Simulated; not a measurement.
The numbers below are computed, except where a source is named.
Sn IV, 47 electrons, occupied as [Kr] 4d10 5s1.

Code: a radial shooting solver on a logarithmic mesh with Libxc functionals. Model: scalar-relativistic Kohn-Sham, exchange-only LDA, spin-polarised, spherical densities, finite nucleus; open shells are filled with parallel spins first (spin-orbit coupling, left out, can overturn this in heavy ions); Fermi nuclear charge, rms radius 4.6519 fm.

Energy parts (Ry):
| part | energy |
|---|---|
| total | -12330.27935 |
| kinetic | 12876.93289 |
| electron-nucleus | -29741.79335 |
| Hartree | 4842.36684 |
| exchange | -307.78573 |

Orbitals (lengths in bohr, moments of r in powers of bohr; r(max) is where P^2 peaks):
1s up: occ. 1; eigenvalue (Ry) -2131.855; r(max) 0.01880
1s down: occ. 1; eigenvalue (Ry) -2131.851; r(max) 0.01880
2s up: occ. 1; eigenvalue (Ry) -323.6159; r(max) 0.1062
2s down: occ. 1; eigenvalue (Ry) -323.6147; r(max) 0.1062
2p up: occ. 3; eigenvalue (Ry) -290.9063; r(max) 0.08496
2p down: occ. 3; eigenvalue (Ry) -290.9049; r(max) 0.08496
3s up: occ. 1; eigenvalue (Ry) -64.05442; r(max) 0.3080
3s down: occ. 1; eigenvalue (Ry) -64.05152; r(max) 0.3080
3p up: occ. 3; eigenvalue (Ry) -53.36280; r(max) 0.3012
3p down: occ. 3; eigenvalue (Ry) -53.35990; r(max) 0.3012
3d up: occ. 5; eigenvalue (Ry) -36.84644; r(max) 0.2508
3d down: occ. 5; eigenvalue (Ry) -36.84402; r(max) 0.2508
4s up: occ. 1; eigenvalue (Ry) -11.86820; r(max) 0.7449
4s down: occ. 1; eigenvalue (Ry) -11.86193; r(max) 0.7450
4p up: occ. 3; eigenvalue (Ry) -8.62863; r(max) 0.7877
4p down: occ. 3; eigenvalue (Ry) -8.61926; r(max) 0.7876
4d up: occ. 5; eigenvalue (Ry) -3.94340; r(max) 0.8866
4d down: occ. 5; eigenvalue (Ry) -3.91699; r(max) 0.8850
5s up: occ. 1; eigenvalue (Ry) -2.63616; r(max) 1.905
5s down: occ. 0; eigenvalue (Ry) -2.50618; r(max) 1.883
5p up: occ. 0; eigenvalue (Ry) -1.96525; r(max) 2.208
5p down: occ. 0; eigenvalue (Ry) -1.82605; r(max) 2.189
5d up: occ. 0; eigenvalue (Ry) -1.12115; r(max) 3.089
6s up: occ. 0; eigenvalue (Ry) -1.06362; r(max) 4.272
5d down: occ. 0; eigenvalue (Ry) -1.00964; r(max) 3.191
6s down: occ. 0; eigenvalue (Ry) -1.00030; r(max) 4.400
4f up: occ. 0; eigenvalue (Ry) -0.72231; r(max) 3.475
4f down: occ. 0; eigenvalue (Ry) -0.63768; r(max) 4.017

The highest occupied level is 5s up at -35.867 eV. The density falls to 0.001 e/bohr^3 at r = 3.33 bohr. The spin density at the nucleus is 52.24 e/bohr^3 (1s 0.21, 2s 0.08, 3s -0.03, 4s -0.29, 5s 52.28). Summed over all electrons, <r^2> = 28.22 bohr^2, which gives a Langevin (diamagnetic) susceptibility term of -22.4 x 10^-6 cm^3/mol.

Timing: the calculation behind this took 0.22 s of wall time on one thread (processor not recorded).
